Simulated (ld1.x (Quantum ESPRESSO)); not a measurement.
curium ultrasoft: all-electron and pseudo phase curves

- Element: curium
- Generator: ld1.x (Quantum ESPRESSO) 7.5
- Type: ultrasoft
- Functional: PBE
- Relativity: scalar-relativistic
- Frozen core: [Xe] 4f14
- Valence charge: 28
- Reference configuration: 5d10 5f7 6s2 6p6 6d1 7s2 7p0
- Partial waves: 6s (bound): rcut 2.15, rcutus 2.30 bohr; 7s (bound): rcut 2.15, rcutus 2.30 bohr; 6p (bound): rcut 2.20, rcutus 2.65 bohr; 7p (bound, empty): rcut 2.20, rcutus 2.65 bohr; 5d (bound): rcut 1.05, rcutus 1.20 bohr; 6d (bound): rcut 1.05, rcutus 1.20 bohr; 5f (bound): rcut 1.45, rcutus 1.70 bohr; 5f channel at -0.1 Ry: rcut 1.45, rcutus 1.70 bohr
- Local potential: all-electron potential smoothed inside 1.00 bohr (lloc = -1)
- Core correction: none
- Augmentation charge: built from norm-conserving waves at rcut, not smoothed further

The phase is arctan(r·u′/u) with u = r·R(r), unwrapped; energies in Ry, scanned from -11 to 5 Ry. A pole is an energy at which the radial function vanishes at the test radius. The pseudo phase is shifted by a multiple of π to meet the all-electron one at the reference energy, and phase errors are pseudo minus all-electron; the curves can meet again beyond the range given. Levels narrower than the energy grid can be missing from the lists of poles.

| channel | radius (bohr) | reference energy (Ry) | poles, all-electron | poles, pseudo | unbroken range about the reference energy with phases within 0.05 rad | phase error 1 Ry above the reference energy (rad) |
| --- | --- | --- | --- | --- | --- | --- |
| s | 2.91 | -0.33 | -4.08, 2.48 | -4.24, 3.53 | not even at the reference energy | +0.483 |
| p | 2.91 | -0.08 | -1.69, 4.48 | -1.83 | not even at the reference energy | +0.519 |
| d | 2.91 | -0.15 | 0.92 | 1.31 | not even at the reference energy | +0.086 |
| f | 2.91 | -0.50 | -0.43, 4.11 | -0.60, 3.95 | not even at the reference energy | -0.036 |

A Bessel basis up to 400 Ry misses an occupied level by 0.16 Ry, so cutoffs and ghosts were not judged. Its overlap operator is not positive definite in a basis up to 400 Ry (lowest eigenvalue s -0.31, p -0.90, d -0.13), so the file is unfit for use: the generalised eigenproblem breaks down once the basis is large enough, and its test numbers describe a broken file. The potential misses its own reference levels by up to 2.7 eV, so it is not fit for use.

Phases in the d channel:

```csv
E (Ry),all-electron,pseudo
-11.00,1.466,1.465
-10.52,1.463,1.463
-10.04,1.461,1.460
-9.56,1.458,1.457
-9.08,1.455,1.458
-8.60,1.452,1.451
-8.12,1.448,1.447
-7.64,1.444,1.443
-7.16,1.440,1.439
-6.68,1.435,1.434
-6.20,1.429,1.428
-5.72,1.423,1.422
-5.24,1.416,1.414
-4.76,1.407,1.406
-4.28,1.397,1.395
-3.80,1.385,1.383
-3.32,1.371,1.367
-2.84,1.351,1.347
-2.36,1.325,1.317
-1.88,1.285,1.268
-1.40,1.218,1.285
-0.92,1.072,1.105
-0.44,0.523,0.697
0.04,-1.025,-0.708
0.52,-1.450,-1.333
1.00,-1.589,-1.509
1.48,-1.673,-1.597
1.96,-1.749,-1.660
2.44,-1.845,-1.719
2.92,-2.016,-1.789
3.40,-2.477,-1.894
3.88,-3.653,-2.103
4.36,-4.263,-2.698
4.84,-4.463,-3.810
```

The calculation behind this took 3.8 s on one thread (processor not recorded).
